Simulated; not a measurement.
`[CH3][Al]([CH3])[CH2]S` + `C=CCCCCC` → `C=CCCCCCC` + `[CH3][AlH][CH2]S`  (formal exchange of groups at a C–Al bond)

Calculated with an electronic-structure code (gas phase, PBE0-D4/def2-TZVP geometries, no zero-point term in ΔE). CCSD(T)/CBS is the MP2 limit (def2-TZVPP, def2-QZVPP) plus CCSD(T) − MP2 in def2-TZVPP, frozen cores. DFT in def2-TZVPP. B3LYP here is the variant with VWN-RPA as its local correlation; programs differ in this. One conformer a species, not always the lowest. Close contacts that the SMILES don't draw, and that count in the energies: S···Al 2.52 Å in `[CH3][Al]([CH3])[CH2]S`; S···Al 2.50 Å in `[CH3][AlH][CH2]S`.

`[CH3][Al]([CH3])[CH2]S`:

Z-matrix (Å, degrees):
```
C
Al 1 1.956
H 1 1.094 2 111.9
H 1 1.096 2 110.8 3 119.1
H 1 1.094 2 112.2 3 -121.2
C 2 1.959 1 123.7 3 -43.8
C 2 1.962 1 117.8 3 140.9
S 2 2.520 1 112.0 3 89.1
H 6 1.094 2 112.0 1 52.2
H 6 1.096 2 110.4 1 -66.4
H 6 1.094 2 112.9 1 174.0
H 7 1.087 2 127.3 1 156.1
H 7 1.091 2 116.9 1 7.4
H 8 1.344 2 87.8 1 -150.4
```

`C=CCCCCC`:

```xyz
21

C     2.832   -0.258    0.397
C     2.116   -0.136   -0.712
C     0.956    0.784   -0.896
C    -0.326    0.054   -1.297
C    -0.813   -0.969   -0.278
C    -1.122   -0.407    1.105
C    -2.189    0.676    1.111
H     3.666   -0.947    0.464
H     2.611    0.334    1.280
H     2.371   -0.755   -1.572
H     0.798    1.361    0.021
H     1.198    1.510   -1.681
H    -1.108    0.796   -1.488
H    -0.158   -0.456   -2.253
H    -1.714   -1.453   -0.674
H    -0.060   -1.757   -0.175
H    -0.203   -0.021    1.559
H    -1.444   -1.233    1.748
H    -2.430    0.988    2.130
H    -3.113    0.322    0.645
H    -1.868    1.567    0.566
```

`C=CCCCCCC`:

Cartesian coordinates in Å:
```
C -1.286 -3.563 -0.560
C -1.009 -2.292 -0.303
C -0.512 -1.776 1.006
C 0.912 -1.214 0.945
C 1.121 -0.076 -0.046
C 0.257 1.148 0.209
C 0.564 2.301 -0.733
C -0.306 3.521 -0.483
H -1.639 -3.885 -1.533
H -1.173 -4.330 0.200
H -1.142 -1.559 -1.097
H -1.191 -0.995 1.366
H -0.545 -2.581 1.746
H 1.597 -2.032 0.699
H 1.188 -0.869 1.949
H 2.175 0.222 -0.012
H 0.948 -0.436 -1.067
H 0.394 1.481 1.246
H -0.804 0.888 0.115
H 1.621 2.575 -0.635
H 0.435 1.963 -1.768
H -0.067 4.335 -1.171
H -1.366 3.281 -0.608
H -0.173 3.897 0.536
```

`[CH3][AlH][CH2]S`:

```xyz
11

C    -0.107   -1.739    0.795
Al   -0.051   -0.364   -0.590
C     0.806    1.356   -0.208
S    -0.948    1.849    0.149
H    -1.066   -2.265    0.805
H     0.668   -2.494    0.625
H     0.058   -1.324    1.793
H    -0.589   -0.563   -2.073
H     1.317    1.450    0.751
H     1.244    2.045   -0.925
H    -1.332    2.049   -1.123
```

Is it downhill or uphill in electronic energy at CCSD(T)/CBS, and by how much? (An estimate is asked.)

The program gave: Uphill: ΔE = +10.2 kcal/mol.

What do these levels give: r2SCAN-D4, PBE0-D4, B3LYP-D4, ωB97X-V, B2PLYP, PBE, HF/def2-TZVPP, MP2/def2-TZVPP, SCS-MP2/def2-TZVPP, SCS-MP2/def2-QZVPP, MP2/CBS(def2), CCSD/CBS(def2)? (Estimate.)

Computed: r2SCAN-D4 11.0, PBE0-D4 10.2, B3LYP-D4 10.6, ωB97X-V 9.5, B2PLYP 9.9, PBE 9.9, HF/def2-TZVPP 7.3, MP2/def2-TZVPP 10.6, SCS-MP2/def2-TZVPP 9.6, SCS-MP2/def2-QZVPP 9.7, MP2/CBS(def2) 10.9, CCSD/CBS(def2) 9.8 kcal/mol.

Largest T1 diagnostic among the species: 0.011.

In def2-TZVPP, CCSD(T) changes the Hartree–Fock value by +2.6 kcal/mol (the triples alone add +0.4 kcal/mol) and MP2 changes it by +3.3 kcal/mol. The D4 term adds +1.0 kcal/mol with B3LYP and +0.6 kcal/mol with PBE0; it sums over pairs of atoms, weighted by their polarisabilities, and B3LYP, whose exchange is more repulsive, gets the larger term.

Wall times of runs on species here (11 to 24 atoms): PBE0-D4/def2-TZVPP single point (4 runs), 4.1 to 10 s each on 2 to 4 threads, plus one NVIDIA H100 GPU for 2 of the runs; B3LYP-D4/def2-TZVPP single point (4 runs), 6 to 13 s each on 2 to 4 threads, plus one NVIDIA H100 GPU for 2 of the runs; wB97X-V/def2-TZVPP single point (4 runs), 7 to 14 s each on 2 to 4 threads, plus one NVIDIA H100 GPU for 2 of the runs; MP2/def2-QZVPP single point (4 runs), 13 to 34 s each on 2 to 4 threads, plus one NVIDIA H100 GPU for 2 of the runs; PBE0-D4/def2-TZVP vibrational analysis (2 runs), 3.6 to 3.8 min each on 2 to 4 threads; CCSD(T)/def2-TZVPP single point (4 runs), 37 s to 14 min each on 2 to 4 threads, plus one NVIDIA H100 GPU for 2 of the runs. They ran on various AMD EPYC and Arm Neoverse processors. The hosts and some GPUs were shared, so the times are rough. The program was a development build.
